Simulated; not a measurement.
Results at the PBE0-D4/def2-TZVP geometry: size of the dipole moment (ωB97M-V/def2-TZVPP) 1.57 D; HOMO–LUMO gap (PBE0/def2-TZVPP) 7.53 eV; HOMO energy (ωB97M-V/def2-TZVPP) -9.73 eV.

Each molecule was computed in one conformer, which needn't be the lowest.

Task: Which molecule gave them?
A. `CC(F)C1=C[SiH2]1`
B. `B1CCN1`
C. `[CH3][SnH2][CH2]Cl`
D. `C=NB(C)F`

Result: C. The others give `B1CCN1`: 1.40, 8.24, -10.06; `C=NB(C)F`: 2.50, 6.48, -9.84; `CC(F)C1=C[SiH2]1`: 1.88, 7.15, -9.67.

Wall-clock times of runs on species here: PBE0-D4/def2-TZVP vibrational analysis (2 runs), 79 s to 2.3 min each. They ran on 2 threads of AMD EPYC 7B13 or AMD EPYC 9B14. Shared hosts; development build.
